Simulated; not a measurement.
Ligand exchange: AuCl + C4H10O → AuOH + C4H9Cl

Species: AuCl (gold monochloride), singlet; C4H10O (2-methyl-1-propanol) `CC(C)CO`, singlet; AuOH `[OH][Au]`, singlet; C4H9Cl (1-chloro-2-methylpropane) `CC(C)CCl`, singlet. The partners trade Cl for OH: Au–Cl and C–OH bonds give way to Au–OH and C–Cl.

Shapes, held fixed at every level: PBE0-D4/def2-TZVP. Flexible molecules stand in one conformer, not always the lowest. Programs: an electronic-structure code. Electronic energies: no zero-point or thermal term.

```json
{"level": "HF/def2-TZVPP", "kind": "Hartree–Fock", "ΔE (kJ/mol)": "+148.7", "less CCSD(T)/def2-TZVPP": "+49.8", "core time (sum over the molecules)": "–"}
{"level": "B3LYP-D4/def2-TZVPP", "kind": "global hybrid", "ΔE (kJ/mol)": "+98.3", "less CCSD(T)/def2-TZVPP": "-0.6", "core time (sum over the molecules)": "55 s"}
{"level": "PBE0-D4/def2-TZVPP", "kind": "global hybrid", "ΔE (kJ/mol)": "+105.5", "less CCSD(T)/def2-TZVPP": "+6.6", "core time (sum over the molecules)": "32 s"}
{"level": "wB97M-V/def2-TZVPP", "kind": "range-separated hybrid", "ΔE (kJ/mol)": "+108.9", "less CCSD(T)/def2-TZVPP": "+10.0", "core time (sum over the molecules)": "1.7 min"}
{"level": "B2PLYP/def2-TZVPP", "kind": "double hybrid", "ΔE (kJ/mol)": "+96.9", "less CCSD(T)/def2-TZVPP": "-2.0", "core time (sum over the molecules)": "60 s"}
{"level": "MP2/def2-TZVPP", "kind": "perturbation theory", "ΔE (kJ/mol)": "+91.3", "less CCSD(T)/def2-TZVPP": "-7.6", "core time (sum over the molecules)": "–"}
{"level": "CCSD(T)/def2-TZVPP", "kind": "coupled cluster or CI", "ΔE (kJ/mol)": "+98.9", "less CCSD(T)/def2-TZVPP": "0.0", "core time (sum over the molecules)": "28 min"}
```

The highest level, CCSD(T)/def2-TZVPP, gives ΔE = +98.9 kJ/mol; the levels span +91.3 to +148.7. The column of differences is taken from that level and isn't an error. No measured value is set beside it here. T1 is large for AuCl, AuOH, so single-reference values are less sure there. For atoms past krypton def2 sets carry core potentials with scalar relativity. Correlated rows may include outer-core shells of Au, which these sets cover unevenly. Core time is wall time times threads, on shared x86 and Arm servers, and rough.

Time and hardware: 23 timed runs behind this (inputs of 2 to 15 atoms) took 0.81 s to 6.7 min of wall time each (median 4.6 s), on 2 to 4 threads of various AMD EPYC and Intel Xeon processors (where recorded). Among them: PBE0-D4/def2-TZVPP single point (4 runs, 2 to 15 atoms), 0.81 to 4.6 s each; B3LYP-D4/def2-TZVPP single point (4 runs, 2 to 15 atoms), 1.1 to 9 s each; PBE0-D4/def2-TZVP vibrational analysis (3 runs, 2 to 14 atoms), 8.5 s to 5 min each; CCSD(T)/def2-TZVPP single point (4 runs, 2 to 15 atoms), 3 s to 6.7 min each. The times give a sense of scale, and aren't a controlled comparison. Some hosts were shared with other jobs. The program was a development build.
